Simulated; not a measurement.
A set of 12 reactions (substitution), with CCSD(T)/CBS values in kJ/mol:

```json
{"reaction": "`BCCB` + `OBS` → `BCSBO` + `BC`", "ΔE": "-14.3"}
{"reaction": "`CC[BH][AlH2]` + `NC(O)O` → `CNC(O)O` + `C[BH][AlH2]`", "ΔE": "31.0"}
{"reaction": "`C[SiH]([GeH3])C#N` + `C[SiH](N)N` → `C[SiH](N)NC#N` + `C[SiH2][GeH3]`", "ΔE": "78.5"}
{"reaction": "`FC(F)(F)COB(Cl)Cl` + H₂Te → `FC(F)(F)[TeH]` + `COB(Cl)Cl`", "ΔE": "38.9"}
{"reaction": "`C[O][AlH][SH]` + `NN` → `CNN` + `[OH][AlH][SH]`", "ΔE": "-37.2"}
{"reaction": "`C[CH2][GeH]([SiH3])[Cl]` + `[OH][Al]([F])[Br]` → `C[O][Al]([F])[Br]` + `[CH3][GeH]([SiH3])[Cl]`", "ΔE": "55.5"}
{"reaction": "`Cc1ccccn1` + `[NH2][Sc]([OH])[OH]` → `C[O][Sc]([NH2])[OH]` + `c1ccncc1`", "ΔE": "69.4"}
{"reaction": "`CCCCCCCC#N` + `CCO` → `CCCOCC` + `CCCCC#N`", "ΔE": "30.3"}
{"reaction": "`FC/N=C/Cl` + `OBF` → `FBOCF` + `N=CCl`", "ΔE": "29.4"}
{"reaction": "`C[CH](Cl)[ZnH]` + `CC(C)B(O)O` → `COB(O)C(C)C` + `Cl[CH2][ZnH]`", "ΔE": "60.0"}
{"reaction": "`BCI` + H–F → `FCI` + BH₃", "ΔE": "143.4"}
{"reaction": "`CN1C[SiH2]1` + `[OH][GeH2][SH]` → `C[O][GeH2][SH]` + `C1N[SiH2]1`", "ΔE": "27.2"}
```

Gas-phase electronic energies from the program, PBE0-D4/def2-TZVP geometries. CBS: MP2 limit from def2 TZ/QZ plus the TZ coupled-cluster correction, frozen cores. This one scheme is used for every species. DFT in def2-TZVPP. Elements past krypton have def2 core potentials. For Br, Ge, I, Sc, Te outer-core shells are correlated without core-valence functions, which leaves a few kJ/mol of doubt a bond. Scalar relativity is left out up to krypton. One conformer a species, not always the lowest. Close contacts that the SMILES don't draw, and that count in the energies: S···B 2.14 Å in `BCSBO`; I···B 2.50 Å in `BCI`.

(1) Give the mean, mean absolute and largest difference (level minus CCSD(T)/CBS, kJ/mol) for: PBE-D4, PBE0-D4, ωB97M-V, B2PLYP, PBE, PBE0, HF/def2-TZVPP, MP2/def2-TZVPP, SCS-MP2/def2-TZVPP, CCSD(T)/def2-TZVPP, HF/def2-QZVPP, SCS-MP2/def2-QZVPP, HF/CBS(def2), CCSD/CBS(def2). (An estimate is asked.)

The largest T1 diagnostic in the set is 0.016, for `[NH2][Sc]([OH])[OH]` (customary mark 0.02).

CCSD(T)/CBS is a level of theory with its own doubt, and the functionals carry their triple-zeta basis error, so these figures describe this set and don't rank the functionals.

Answers

(1) The calculation gave: 
```json
{"level": "PBE-D4", "mean": "-3.9", "mean absolute": "5.5", "largest": "-22.5"}
{"level": "PBE0-D4", "mean": "-2.1", "mean absolute": "3.9", "largest": "-20.6"}
{"level": "ωB97M-V", "mean": "-2.7", "mean absolute": "3.9", "largest": "-14.5"}
{"level": "B2PLYP", "mean": "-4.8", "mean absolute": "5.3", "largest": "-17.5"}
{"level": "PBE", "mean": "-4.9", "mean absolute": "6.4", "largest": "-22.2"}
{"level": "PBE0", "mean": "-3.0", "mean absolute": "4.6", "largest": "-20.4"}
{"level": "HF/def2-TZVPP", "mean": "-10.1", "mean absolute": "15.0", "largest": "-50.4"}
{"level": "MP2/def2-TZVPP", "mean": "2.7", "mean absolute": "3.2", "largest": "7.8"}
{"level": "SCS-MP2/def2-TZVPP", "mean": "-1.5", "mean absolute": "2.4", "largest": "-9.6"}
{"level": "CCSD(T)/def2-TZVPP", "mean": "-1.0", "mean absolute": "2.9", "largest": "8.4"}
{"level": "HF/def2-QZVPP", "mean": "-10.2", "mean absolute": "14.9", "largest": "-50.0"}
{"level": "SCS-MP2/def2-QZVPP", "mean": "-0.8", "mean absolute": "1.5", "largest": "-6.2"}
{"level": "HF/CBS(def2)", "mean": "-10.3", "mean absolute": "14.9", "largest": "-49.9"}
{"level": "CCSD/CBS(def2)", "mean": "-0.7", "mean absolute": "1.4", "largest": "-6.0"}
```

Wall-clock times of runs on species here (2 to 24 atoms): PBE-D4/def2-TZVPP single point (48 runs), 0.2 to 23 s each on 2 to 5 threads, plus one NVIDIA H100 GPU for 8 of the runs; CCSD(T)/def2-QZVPP single point (7 runs), 0.75 s to 3.7 min each on 2 threads, plus one NVIDIA H100 GPU for 2 of the runs; B97M-V/def2-TZVPP single point (41 runs), 0.45 to 25 s each on 2 to 5 threads, plus one NVIDIA H100 GPU for 6 of the runs; MP2/def2-QZVPP single point (38 runs), 3.1 to 44 s each on 2 to 5 threads, plus one NVIDIA H100 GPU for 10 of the runs; PBE0-D4/def2-TZVP relaxation (48 runs), 0.76 s to 3.8 min each on 2 to 5 threads, plus one NVIDIA H100 GPU for 10 of the runs; PBE0-D4/def2-TZVP vibrational analysis (38 runs), 1.2 s to 5.5 min each on 2 to 4 threads, plus one NVIDIA H100 GPU for 4 of the runs. They ran on various AMD EPYC, Arm Neoverse and Intel Xeon processors (where recorded). Some hosts and some GPUs were shared, and the program was a development build.
